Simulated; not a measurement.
Reactions of C$_{2}$H$_{6}$F$_{2}$Si, SMILES `CC[SiH](F)F`.

Calculated with an electronic-structure code (gas phase, PBE0-D4/def2-TZVP geometries, no zero-point term in ΔE). CBS: MP2 limit from def2 TZ/QZ plus the TZ coupled-cluster correction, frozen cores. This one scheme is used for every species. DFT in def2-TZVPP. Elements past krypton have def2 core potentials. For Br, I outer-core shells are correlated without core-valence functions, which leaves a few kJ/mol of doubt a bond. Scalar relativity is left out up to krypton. One conformer a species, not always the lowest.

```csv
reaction,CCSD(T)/CBS(def2) (kJ/mol)
`CC[SiH](F)F` + HI → `CC[SiH](F)I` + H–F,58
`CC[SiH](F)F` + HCl → `CCCl` + `F[SiH2]F`,?
`CC[SiH](F)F` + HBr → `CC[SiH](F)Br` + H–F,?
`CC[SiH](F)F` → `C[SiH](F)CF`,218
`CC[SiH](F)F` + `[AlH2][CH2][SiH3]` → `CC[SiH](F)[AlH2]` + `FC[SiH3]`,304
`CC[SiH](F)F` + `[CH3][AlH][OH]` → `[CH3][AlH][O][SiH](F)F` + ethane,-149
`CC[SiH](F)F` + `O[SiH](O)O` → `O[SiH](O)[SiH](F)F` + ethanol,241
`CC[SiH](F)F` → `F[SiH2]F` + ethylene,?
`CC[SiH](F)F` + H₂ → `CC[SiH2]F` + H–F,137
`CC[SiH](F)F` + `[AlH3]` → `CC[SiH](F)[AlH2]` + H–F,167
```

Task: Fill in the missing values. (Best estimate.)

Result: Computed: `CC[SiH](F)F` + HCl → `CCCl` + `F[SiH2]F`: +61.5 kJ/mol; `CC[SiH](F)F` + HBr → `CC[SiH](F)Br` + H–F: +48.4 kJ/mol; `CC[SiH](F)F` → `F[SiH2]F` + ethylene: +151.3 kJ/mol.

Largest T1 diagnostic: 0.012, for `O[SiH](O)[SiH](F)F`.

Wall times of runs on species here (2 to 13 atoms): PBE0-D4/def2-TZVPP single point (23 runs), 0.05 to 6.5 s each on 2 to 4 threads; PBE0-D4/def2-TZVP vibrational analysis (17 runs), 0.15 s to 2.6 min each on 2 to 4 threads, plus one NVIDIA H100 GPU for one of the runs. They ran on various AMD EPYC, Arm Neoverse and Intel Xeon processors (where recorded). Some hosts and some GPUs were shared with other jobs. The program was a development build.
